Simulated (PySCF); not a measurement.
**Fine-structure interval of Th⁵³⁺ by level of theory**

Th⁵³⁺ [Kr] 4d1 [4d3/2^1, M_J = 3/2] → Th⁵³⁺ [Kr] 4d1 [4d5/2^1, M_J = 5/2], as a difference of total energies. Computed with PySCF 2.14 in an uncontracted even-tempered set (16 s from 8.3 bohr⁻², ratio 2.8; 14 p from 11 bohr⁻², ratio 2.8; 9 d from 11 bohr⁻², ratio 2.8; 3 f from 38 bohr⁻², ratio 3), with the two-component X2C-1e Hamiltonian. Correlated levels: [Ar] 3d10 frozen; the 94 highest virtual spinors dropped. "Screened" scales the spin-orbit matrix elements by Boettger's factors to mimic the two-electron term; Breit and QED terms are absent.

```json
{"method": "GHF (screened spin-orbit)", "fine-structure interval (cm⁻¹)": "451300"}
{"method": "GMP2 (screened spin-orbit)", "fine-structure interval (cm⁻¹)": "452440"}
{"method": "GHF (bare spin-orbit)", "fine-structure interval (cm⁻¹)": "508570"}
```
